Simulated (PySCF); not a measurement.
A side-by-side comparison of computed properties.

First species: C4H8ClPSi.
SMILES: `P[SiH2][C@H]1C=C(Cl)C1`

Second species: F4HP.
Cartesian coordinates in Å at the GFN2-xTB level; atoms count from 1:
```xyz
6
F4HP angstrom
F      1.4338    0.4843   -0.2169
P     -0.0666   -0.0226    0.0058
F     -0.5533    1.4174   -0.4928
F      0.3068   -0.2381    1.5456
F      0.2416   -1.1784   -1.0572
H     -1.3592   -0.4606    0.1939
```

Levels: PBE0/def2-SVPD for dipole moment, HOMO energy, LUMO energy, HOMO–LUMO gap, static isotropic polarisability and electronic spatial extent ⟨r²⟩ about the centre of nuclear charge; TDDFT PBE0/def2-SVPD for lowest singlet excitation; TDA PBE0/def2-SVPD for lowest triplet excitation (Tamm–Dancoff). Geometries: GFN2-xTB. Each structure is a single optimised conformer of the isolated species, non-relativistic unless stated; the electronic structure was computed with PySCF and density fitting.

The conformers computed, where there is a choice (atom-mapped SMILES and torsion angles):
- `[PH2:1][SiH2:2][C@H:3]1[CH:4]=[C:5]([Cl:6])[CH2:7]1`: P1–Si2–C3–C4 73°, H–P1–Si2–C3 -79°, H–P1–Si2–C3 -172°

| property | column X | column Y |
| --- | --- | --- |
| dipole moment | 1.03 D | 1.94 D |
| HOMO energy | -7.08 eV | -11.33 eV |
| LUMO energy | -0.21 eV | 0.15 eV |
| HOMO–LUMO gap | 6.87 eV | 11.48 eV |
| lowest singlet excitation | 6.19 eV | 10.09 eV |
| lowest triplet excitation (Tamm–Dancoff) | 4.06 eV | 8.86 eV |
| static isotropic polarisability | 114.9 au | 27.2 au |
| electronic spatial extent ⟨r²⟩ about the centre of nuclear charge | 1981 bohr² | 396 bohr² |

Task: Which column belongs to which species?

Result: Column X is the first species and column Y the second. The first has 15 atoms and 78 electrons, the second 6 and 52.

Task: How does each property change from the first species to the second?

Result: dipole moment +0.91 D; HOMO energy -4.25 eV; LUMO energy +0.36 eV; HOMO–LUMO gap +4.61 eV; lowest singlet excitation +3.90 eV; lowest triplet excitation (Tamm–Dancoff) +4.80 eV; static isotropic polarisability -87.7 au; electronic spatial extent ⟨r²⟩ about the centre of nuclear charge -1585 bohr².

On the first: In wavenumbers S1 is 49900 cm⁻¹ (1 eV = 8065.54 cm⁻¹). No computed singlet falls in the visible range (750 to 380 nm, 1.65 to 3.26 eV); S1 lies 2.93 eV above its blue end.

On the second: The polarisability is 4.03 Å³ as a volume (1 au = 0.148185 Å³), or 0.52 au for each of the 52 electrons. The dipole matches unit charges of opposite sign 0.40 Å apart (1 e·Å = 4.8032 D).

Run times: of two timed runs behind this (TDDFT PBE0/def2-SVPD; inputs of 6 to 15 atoms), the shorter took 28 s of wall time and the longer 48 s, on one thread of Arm Neoverse V1 (where recorded). Some hosts were shared with other jobs.
